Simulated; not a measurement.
Effect of the nuclear size on neutral bohrium, [Rn] 5f14 6d5 7s2. All-electron calculation, Dirac Kohn-Sham, relativistic LDA (MacDonald-Vosko exchange, VWN5 correlation), spin-unpolarised, spherical densities, finite nucleus; open shells fill j = l - 1/2 first; Fermi nuclear charge, rms radius 5.97 fm. Program: a radial shooting solver on a logarithmic mesh with Libxc functionals. The rms radius is varied about that value; shifts are against it.

| rms radius (fm) | total energy shift (eV) | density at nucleus (e/bohr^3) | 1s1/2 shift (meV) | 2s1/2 shift (meV) | 6s1/2 shift (meV) | 6p1/2 shift (meV) | 7s1/2 shift (meV) | 6d5/2 shift (meV) | 7p1/2 (empty) shift (meV) |
|---|---|---|---|---|---|---|---|---|---|
| 5.0594 | -453 | 2.516e+07 | -164000 | -32900 | -139 | -10.3 | -11.8 | 5.87 | 1.48 |
| 5.7941 | -89.9 | 2.252e+07 | -32600 | -6530 | -27.6 | -2.07 | -2.33 | 1.17 | 0.292 |
| 5.9733 | 0 | 2.196e+07 | 0.000 | 0.000 | 0.000 | 0.000 | 0.000 | 0.000 | 0.000 |
| 6.5408 | 288 | 2.038e+07 | 105000 | 20900 | 88.4 | 6.66 | 7.45 | -3.74 | -0.934 |
| 7.2755 | 668 | 1.867e+07 | 242000 | 48400 | 205 | 15.5 | 17.2 | -8.66 | -2.16 |

Slopes of the eigenvalues against <r^2> in GHz/fm^2, as finite differences over the two radii next to the reference (eigenvalue slopes, not the field-shift constants of lines): 1s1/2 3600000, 2s1/2 720000, 6s1/2 3050, 6p1/2 229, 7s1/2 257, 6d5/2 -129, 7p1/2 (empty) -32.2.

Timing: 5 timed runs behind this took 0.22 to 0.23 s of wall time each (median 0.22 s), on one thread (processor not recorded).
